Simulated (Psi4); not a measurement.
Intended: I₂Pb (SMILES [I][Pb][I]), singlet, geometry from GFN2-xTB (such geometries of metal compounds can be far from the true shape) (core potentials on I, Pb), TPSS/def2-SVP (Psi4).

The Psi4 input:
```
memory 2 GB

molecule mol {
0 1
Pb   -0.008529   -0.007214    0.962796
I     1.060678   -1.863893   -0.749473
I    -1.047483    1.875053   -0.740135
symmetry d2h
}

set {
  basis def2-svp
  reference rks
}

energy('tpss')
print_variables()
```

What the program printed (banner, timings and long lists left out):

```
Traceback (most recent call last):
  File "psi4", line 375, in <module>
  File "<string>", line 15, in <module>
  File "site-packages/psi4/driver/molutil.py", line 288, in geometry

RuntimeError:
Fatal Error: User specified point group (D2h) is not a subgroup of the highest detected point group (Cs(Z)). If this is because the symmetry increased, try to start the calculation again from the last geometry, after checking any symmetry-dependent input, such as DOCC.
The most recent 5 function calls were:

psi::PsiException::PsiException(std::__cxx11::basic_string<char, std::char_traits<char>, std::allocator<char> >, char const*, int)
psi::Molecule::update_geometry()

Printing out the relevant lines from the Psithon --> Python processed input file:
    from psi4.driver.wrapper_database import database, db, DB_RGT, DB_RXN
    from psi4.driver.wrapper_autofrag import auto_fragments
    psi4_io = core.IOManager.shared_object()
    core.set_memory_bytes(2000000000)

--> mol = geometry("""
    0 1
    Pb   -0.008529   -0.007214    0.962796
    I     1.060678   -1.863893   -0.749473
    I    -1.047483    1.875053   -0.740135
    symmetry d2h

!----------------------------------------------------------------------------------!
!                                                                                  !
! Fatal Error: User specified point group (D2h) is not a subgroup of the highest   !
!     detected point group (Cs(Z)). If this is because the symmetry increased, try !
!     to start the calculation again from the last geometry, after checking any    !
!     symmetry-dependent input, such as DOCC.                                      !
! The most recent 5 function calls were:                                           !
! psi::PsiException::PsiException(std::__cxx11::basic_string<char,                 !
!     std::char_traits<char>, std::allocator<char> >, char const*, int)            !
! psi::Molecule::update_geometry()                                                 !
!                                                                                  !
!----------------------------------------------------------------------------------!
```

Find the mistake and give the fix.

A point group was forced that the molecule lacks. The program stops before any SCF cycle: `Fatal Error: User specified point group (D2h) is not a subgroup of the highest`. Mend: drop the line.
```diff
-symmetry d2h
 }
```
The mended run converges to -788.11289 Eh.
